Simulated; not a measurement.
C33H36, a nanocrystal cut from hexagonal diamond. Charge 0, multiplicity 1. Geometry PBE-D4/def2-SVP.

```xyz
69

C     0.671    0.889   -2.888
C    -0.037   -0.455   -2.670
C     2.458   -1.026   -2.461
C     1.027   -1.588   -2.436
C    -2.045    0.772   -1.652
C    -0.998   -0.360   -1.449
C    -1.697   -1.729   -1.211
C     0.775   -2.232   -1.066
C    -0.624   -2.855   -0.984
C    -2.625   -1.640    0.010
C    -0.789   -3.517    0.393
C     1.503    1.214   -1.639
C     2.570    0.082   -1.402
C    -0.500    2.474   -0.594
C    -1.908    1.840   -0.564
C     0.579    1.343   -0.397
C    -0.145   -0.025   -0.187
C     2.344   -0.540   -0.017
C     0.933   -1.167    0.043
C    -2.127    1.225    0.836
C    -1.080    0.071    1.061
C    -1.779   -1.305    1.246
C     0.697   -1.804    1.430
C    -0.703   -2.430    1.476
C    -0.400    3.559    0.486
C     1.425    1.630    0.872
C     2.488    0.502    1.098
C    -0.594    2.905    1.861
C    -2.013    2.322    1.903
C     0.468    1.770    2.077
C    -0.192    0.389    2.294
C     2.300   -0.184    2.456
C     0.872   -0.738    2.519
H     1.314    0.853   -3.789
H    -0.060    1.693   -3.093
H    -0.654   -0.702   -3.561
H     2.726   -0.651   -3.469
H     3.181   -1.837   -2.230
H     0.917   -2.367   -3.219
H    -1.927    1.241   -2.650
H    -3.075    0.360   -1.641
H    -2.295   -1.961   -2.119
H     1.536   -3.026   -0.894
H    -0.718   -3.622   -1.782
H    -3.412   -0.879   -0.147
H    -3.173   -2.591    0.156
H    -1.742   -4.080    0.459
H     0.021   -4.262    0.548
H     2.019    2.189   -1.775
H     3.589    0.524   -1.429
H    -0.348    2.950   -1.586
H    -2.665    2.638   -0.729
H     3.091   -1.350    0.142
H    -3.151    0.799    0.879
H    -2.435   -1.229    2.140
H     1.457   -2.604    1.579
H    -0.854   -2.886    2.477
H    -1.186    4.327    0.316
H     0.570    4.092    0.425
H     1.964    2.587    0.717
H     3.506    0.943    1.038
H    -0.478    3.668    2.658
H    -2.758    3.120    1.698
H    -2.256    1.924    2.909
H     1.062    2.026    2.977
H    -0.846    0.430    3.188
H     3.031   -1.014    2.563
H     2.498    0.516    3.292
H     0.697   -1.213    3.507
```

Single mean-field runs in def2-SVP are fitted with def2-universal-jkfit.

Problem. Estimate the orbital energies around the gap (eV) with PBE-D4/def2-SVP, r2SCAN-D4/def2-SVP, PBE0-D4/def2-SVP.

Solution. 
```
orbital  PBE-D4/def2-SVP  r2SCAN-D4/def2-SVP  PBE0-D4/def2-SVP
 HOMO−9            -6.94               -7.23             -8.27
 HOMO−8            -6.94               -7.23             -8.27
 HOMO−7            -6.77               -7.05             -8.07
 HOMO−6            -6.61               -6.87             -7.90
 HOMO−5            -6.47               -6.73             -7.76
 HOMO−4            -6.39               -6.64             -7.67
 HOMO−3            -6.22               -6.47             -7.50
 HOMO−2            -5.65               -5.86             -6.82
 HOMO−1            -5.20               -5.39             -6.37
   HOMO            -5.19               -5.38             -6.36
   LUMO             0.23                0.67              1.09
 LUMO+1             0.80                1.30              1.69
 LUMO+2             0.90                1.41              1.79
 LUMO+3             1.00                1.50              1.90
 LUMO+4             1.44                1.96              2.34
 LUMO+5             1.50                2.02              2.42
```

Wall time of the runs with 69 atoms in the input: PBE0-D4/def2-SVP single point, 4.7 s; PBE-D4/def2-SVP single point, 8.5 s; r2SCAN-D4/def2-SVP single point, 13 s. They ran on one NVIDIA H100 GPU, with 2 threads of AMD EPYC 7R13. Launch command: `dft run in.yaml --threads 2 --pin off --events-out ev --progress --plain --max-ram 20480MiB --backend cuda --devices 0, --max-vram 18GiB`. The times give a sense of scale, and aren't a controlled comparison. The hosts and some GPUs were shared, and the program was a development build.
